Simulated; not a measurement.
Re II, 74 electrons, occupied as [Kr] 4d10 4f14 5s2 5p5 5d5 6s1 5f1 (not the ground configuration).

Method: scalar-relativistic Kohn-Sham, r2SCAN, spin-polarised, spherical densities, finite nucleus; open shells are filled with parallel spins first (spin-orbit coupling, left out, can overturn this in heavy ions); meta-GGA in the generalised Kohn-Sham scheme; Fermi nuclear charge, rms radius 5.3698 fm; computed with a radial shooting solver on a logarithmic mesh with Libxc functionals.

Energy parts (eV):
part                       energy
total                  -454133.39
kinetic                 501697.42
electron-nucleus      -1122727.16
Hartree                 175891.25
exchange-correlation     -8994.89

Orbitals (lengths in bohr, moments of r in powers of bohr; r(90%) holds 90 % of the orbital's charge):
orbital,occ.,eigenvalue (eV),<r>,r(90%),<r^4>
1s up,1,-71750.39,0.01804,0.0329,5.465e-07
1s down,1,-71750.22,0.01804,0.0329,5.465e-07
2s up,1,-12482.46,0.07620,0.118,0.00008173
2s down,1,-12481.97,0.07620,0.118,0.00008173
2p up,3,-10894.02,0.06835,0.111,0.00006463
2p down,3,-10893.56,0.06835,0.111,0.00006463
3s up,1,-2914.290,0.1972,0.289,0.002984
3s down,1,-2914.206,0.1972,0.289,0.002983
3p up,3,-2443.727,0.1977,0.296,0.003228
3p down,3,-2443.579,0.1977,0.296,0.003227
3d up,5,-1909.138,0.1793,0.278,0.002499
3d down,5,-1908.792,0.1793,0.278,0.002499
4s up,1,-629.0188,0.4406,0.632,0.06950
4s down,1,-628.4738,0.4407,0.632,0.06951
4p up,3,-473.9728,0.4683,0.680,0.09261
4p down,3,-473.4806,0.4684,0.680,0.09240
4d up,5,-278.4233,0.5001,0.749,0.1352
4d down,5,-277.8218,0.4996,0.747,0.1338
4f up,7,-61.8190,0.5812,0.956,0.4031
4f down,7,-60.7315,0.5734,0.937,0.3641
5s up,1,-106.9388,1.038,1.49,2.143
5s down,1,-102.2255,1.025,1.47,2.026
5p up,3,-67.9663,1.200,1.74,4.012
5p down,2,-62.3070,1.180,1.71,3.747
5d up,5,-23.1397,1.676,2.55,18.14
5d down,0,-16.4977,1.692,2.62,20.58
5f up,1,-2.4612,8.186,12.1,8859
6s up,1,-19.3070,2.565,3.69,80.20

The highest occupied level is 5f up at -2.461 eV. The configuration is held as typed, so some empty levels lie below it. The spin density at the nucleus is 118.2 e/bohr^3 (1s -1.4, 2s -2.6, 3s 3.1, 4s 8.2, 5s -38.1, 6s 149.1). The electron density at the nucleus is 1.648e+06 e/bohr^3 (large components only).

Run time: the run behind this took 0.26 s of wall time on one thread (processor not recorded).
